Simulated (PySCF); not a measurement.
Isomers of C8H12. Computed with PBE0-D3(BJ)/def2-SVP geometry optimisation, gas phase (PySCF). Energies are electronic, without zero-point or thermal terms, for one conformer each. No frequencies were run at this level. Point groups hold within 0.08 Å.

Task: Rank from lowest to highest electronic energy at this level (kcal/mol).
A. `[CH:1]1=[CH:2]\[CH2:3][CH2:4]/[CH:5]=[CH:6]\[CH2:7][CH2:8]/1` with C1–C2–C3–C4 -71°, C2–C3–C4–C5 98°, C3–C4–C5–C6 -71°, C5–C6–C7–C8 71°
B. `C#CC(=C)C(C)(C)C`
C. `[CH2:1]=[C:2]([CH3:3])/[CH:4]=[CH:5]\[C:6](=[CH2:7])[CH3:8]` with C1–C2–C4–C5 -138°, C4–C5–C6–C7 -140°
D. `[CH2:1]=[CH:2][C:3](=[CH2:4])[CH:5]1[CH2:6][CH2:7][CH2:8]1` with C1–C2–C3–C4 -177°, C2–C3–C5–C6 69°, C3–C5–C6–C7 145°, C5–C6–C7–C8 -20°, C6–C7–C8–C5 20°, C3–C5–C8–C7 -143°
E. `[CH2:1]=[CH:2][C:3](=[C:4]=[CH:5][CH3:6])[CH2:7][CH3:8]` with C1–C2–C3–C4 -178°, C2–C3–C7–C8 78°

Result: A (0.0), D (13.3), C (14.0), E (21.1), B (28.1).

As drawn, the highest has a C≡C bond and a quaternary carbon, which the lowest lacks. Neighbours under 2.5 kcal/mol apart (C=CC(=C)C1CCC1 and C=C(C)/C=C\C(=C)C) can change places with a better method, another conformer or zero-point energy.

```csv
SMILES,E (Eh),E rel (kcal/mol),dipole (D),point group,"A, B, C (MHz)"
C1=C\CC/C=C\CC/1,-311.44172,0.0,0.00,C2h,"2545, 2340, 1350"
C=CC(=C)C1CCC1,-311.42047,13.3,0.29,C1,"3352, 1560, 1156"
C=C(C)/C=C\C(=C)C,-311.41938,14.0,0.16,–,"3557, 1261, 1192"
C=CC(=C=CC)CC,-311.40814,21.1,0.67,C1,"2948, 1160, 932.5"
C#CC(=C)C(C)(C)C,-311.39701,28.1,0.48,Cs,"2827, 1677, 1368"
```

Time and hardware: 5 timed runs behind this (PBE0-D3(BJ)/def2-SVP geometry optimisation; inputs of 20 atoms) needed 69 s to 3.2 min of wall time each (median 98 s), on one thread of Arm Neoverse V1 (where recorded). Some hosts were shared, so the times are rough.
